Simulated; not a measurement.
The same redistribution along the group B, Al, In.

Calculated with an electronic-structure code (gas phase, PBE0-D4/def2-TZVP geometries, no zero-point term in ΔE). CBS: MP2 limit from def2 TZ/QZ plus the TZ coupled-cluster correction, frozen cores. DFT in def2-TZVPP. def2 core potentials past Kr. For Br, In, Mg outer-core shells are correlated without core-valence functions, which leaves a few kJ/mol of doubt a bond. Scalar relativity is left out up to krypton. One conformer a species, not always the lowest.

```
                                                                         reaction  revPBE-D4 (kJ/mol)  B97M-V (kJ/mol)
                        `CB(N)Br` + `[SH][Mg][Cl]` → `CB(Cl)Br` + `[NH2][Mg][SH]`                 179              189
`[CH3][Al]([NH2])[Br]` + `[SH][Mg][Cl]` → `[CH3][Al]([Cl])[Br]` + `[NH2][Mg][SH]`                  70               77
`[CH3][In]([NH2])[Br]` + `[SH][Mg][Cl]` → `[CH3][In]([Cl])[Br]` + `[NH2][Mg][SH]`                  32               32
```

(1) Give the CCSD(T)/CBS values in the same order. (An estimate is asked.)

Largest T1 diagnostic: 0.012, for `[CH3][In]([NH2])[Br]`.

Results:

(1) The calculation gave: 185, 72, 37 kJ/mol.

Wall times of runs on species here (4 to 9 atoms): revPBE-D4/def2-TZVPP single point (8 runs), 0.55 to 7.5 s each; PBE0-D4/def2-TZVP vibrational analysis (8 runs), 15 s to 3.6 min each. They ran on 2 to 4 threads of various AMD EPYC and Intel Xeon processors (where recorded). Some hosts were shared with other jobs. The program was a development build.
